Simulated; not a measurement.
## Ligand exchange: In(CH3)Cl2 + BH(SH)2 → InHCl2 + B(CH3)(SH)2

Species: In(CH3)Cl2, singlet; BH(SH)2, singlet; InHCl2 `[Cl][InH][Cl]`, singlet; B(CH3)(SH)2, singlet. The partners trade CH3 for H: In–CH3 and B–H bonds give way to In–H and B–CH3.

Shapes, held fixed at every level: PBE0-D4/def2-TZVP. Flexible molecules stand in one conformer, not always the lowest. Programs: an electronic-structure code. Electronic energies: no zero-point or thermal term.

```
               level                    kind  ΔE (kJ/mol)  less CCSD(T)/def2-TZVPP core time (sum over the molecules)
       HF/def2-TZVPP            Hartree–Fock        -13.0                     -7.1                                  –
r2SCAN-D4/def2-TZVPP                meta-GGA        -12.2                     -6.3                               46 s
  PBE0-D4/def2-TZVPP           global hybrid        -13.1                     -7.2                               27 s
  wB97X-V/def2-TZVPP  range-separated hybrid        -12.6                     -6.7                               89 s
   B2PLYP/def2-TZVPP           double hybrid         -5.0                     +0.9                               57 s
     CCSD/def2-TZVPP   coupled cluster or CI         -7.1                     -1.2                                  –
  CCSD(T)/def2-TZVPP   coupled cluster or CI         -5.9                      0.0                            7.9 min
```

The highest level, CCSD(T)/def2-TZVPP, gives ΔE = -5.9 kJ/mol; the levels span -13.1 to -5.0. The column of differences is taken from that level and isn't an error. No measured value is set beside it here. For atoms past krypton def2 sets carry core potentials with scalar relativity. Outer-core shells of In are correlated, in sets that cover them unevenly. Core time is wall time times threads, on shared x86 and Arm servers, and rough.

Time and hardware: 22 timed runs behind this (inputs of 4 to 9 atoms) needed 1.6 s to 1.7 min of wall time each (median 5.5 s), on 2 to 4 threads of AMD EPYC 7R13 or Arm Neoverse V1 (where recorded), plus one NVIDIA H100 GPU for one of the runs. For example: PBE0-D4/def2-TZVPP single point (4 runs, 4 to 9 atoms), 1.6 to 4.1 s each on 2 to 4 threads; PBE0-D4/def2-TZVP vibrational analysis (2 runs, 4 to 6 atoms), 38 to 46 s each on 2 threads. The times give a sense of scale, and aren't a controlled comparison. Some hosts and some GPUs were shared with other jobs. The program was a development build.
